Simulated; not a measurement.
Results of a calculation; reference values are marked as such.
Sm20+, configuration [Ar] 3d10 4p6 4d6 5s2 (not the ground configuration). Level of theory: scalar-relativistic Kohn-Sham, HCTH/407, spin-polarised, spherical densities, point nucleus; open shells are filled with parallel spins first (spin-orbit coupling, left out, can overturn this in heavy ions) (a radial shooting solver on a logarithmic mesh with Libxc functionals).

Unscreened Slater integrals over Kohn-Sham orbitals (hartree). They are taken over the spin-up orbitals.

integral,value
"F0(5s,5s)",0.89247
"F0(5s,4d)",1.0626
"G2(5s,4d)",0.12301
"F0(5s,4p)",1.0687
"G1(5s,4p)",0.10532
"F0(4d,4d)",1.5488
"F2(4d,4d)",0.79529
"F4(4d,4d)",0.54017
"F0(4d,4p)",1.5680
"F2(4d,4p)",0.81108
"G1(4d,4p)",1.0203
"G3(4d,4p)",0.64943
"F0(4p,4p)",1.5910
"F2(4p,4p)",0.83644

Derived for the open shells (J is the average intra-shell exchange parameter used in DFT+U). 4d: Racah B = F2/49 - 5 F4/441 = 0.01011 hartree, C = 35 F4/441 = 0.04287 hartree, C/B = 4.24, F4/F2 = 0.679, J = (F2 + F4)/14 = 0.09539 hartree.

Cost: the calculation behind this took 0.16 s (wall time) on one thread (processor not recorded).
